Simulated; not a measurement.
Cf2.2+, configuration [Xe] 4f14 5d10 5f10 6s1.8 6p6 (fractional occupations, a model configuration). Method: scalar-relativistic Kohn-Sham, PBE, spin-unpolarised, spherical densities, point nucleus; computed with a radial shooting solver on a logarithmic mesh with Libxc functionals.

Unscreened Slater integrals over Kohn-Sham orbitals (cm^-1).

| integral | value |
|---|---|
| F0(5f,5f) | 171810 |
| F2(5f,5f) | 84113 |
| F4(5f,5f) | 54551 |
| F6(5f,5f) | 39926 |
| F0(5f,6p) | 136280 |
| F2(5f,6p) | 59761 |
| G2(5f,6p) | 39737 |
| G4(5f,6p) | 29101 |
| F0(5f,6s) | 158920 |
| G3(5f,6s) | 49800 |
| F0(5f,5d) | 202550 |
| F2(5f,5d) | 95471 |
| F4(5f,5d) | 61464 |
| G1(5f,5d) | 113580 |
| G3(5f,5d) | 70150 |
| G5(5f,5d) | 50065 |
| F0(6p,6p) | 120800 |
| F2(6p,6p) | 65987 |
| F0(6p,6s) | 133040 |
| G1(6p,6s) | 81070 |
| F0(6p,5d) | 148250 |
| F2(6p,5d) | 47809 |
| G1(6p,5d) | 13436 |
| G3(6p,5d) | 12877 |
| F0(6s,6s) | 151930 |
| F0(6s,5d) | 179260 |
| G2(6s,5d) | 30629 |
| F0(5d,5d) | 254990 |
| F2(5d,5d) | 134840 |
| F4(5d,5d) | 91989 |

Derived for the open shells (J is the average intra-shell exchange parameter used in DFT+U). 5f: F4/F2 = 0.649, F6/F2 = 0.475, J = (286 F2 + 195 F4 + 250 F6)/6435 = 6943 cm^-1.

Timing: the run behind this took 0.26 s of wall time on one thread (processor not recorded).
